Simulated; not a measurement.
PBE against CCSD(T) for [YH2]+, multiplicity 1. Each level is taken at its own relaxed geometries (where no basis is named, def2-TZVP with def2 ECPs; no orbitals frozen; DFT functionals carry a dispersion term only where D3 is named).

The structure compared is the lowest at CCSD(T) among those that both levels reach and that pass the checks made (modes over 15 cm⁻¹, clear bonding, no singlet with degenerate open orbitals and, where defined, T1 under 0.022 for singlets or 0.03 for open shells and <S²> within 0.1 of the pure value). Its geometry at CCSD(T):

```xyz
3

Y      0.0000     0.0000    -0.7543
H      1.5279     0.0000     0.3771
H     -1.5279     0.0000     0.3771
```
Charge +1, spin multiplicity 1.

| quantity | HF | PBE | MP2 | CCSD(T) | PBE − CCSD(T) |
|---|---|---|---|---|---|
| mean Y–H bond (Å) | 1.914 | 1.889 | 1.893 | 1.901 | -0.012 |
| highest mode (cm⁻¹) | 1702 | 1648 | 1723 | 1682 | -33 |
| harmonic zero-point energy (kcal/mol) | 5.57 | 5.38 | 5.64 | 5.50 | -0.12 |

The ab initio and DFT runs are restricted. Only some starts were tried; other isomers or loose complexes may lie lower. Modes are matched by rank, not by symmetry. 

CCSD(T) is a level with limits of its own, so these are differences from it and not errors. Differences are taken before rounding.
Like structures have the same bonds, angles within 12° and torsions within 30°; open shells and d-metal species must also agree within 0.045 Å and 12 % in the top mode, and such a diatomic may not be both longer by over 0.015 Å and stiffer by over 3 % at one level, to screen out the grossest mismatches of electronic state.
CCSD(T): Frozen orbitals beyond the core potentials: 0.
Bonds are judged by distance (1.2 times the sum of covalent radii, 1.32 for bridging hydrogen, 1.5 where pieces are held stiffly; atoms across a flat four-ring of two O, N, S or halogen bridges, and doubly bridged s-block atoms, are not joined).
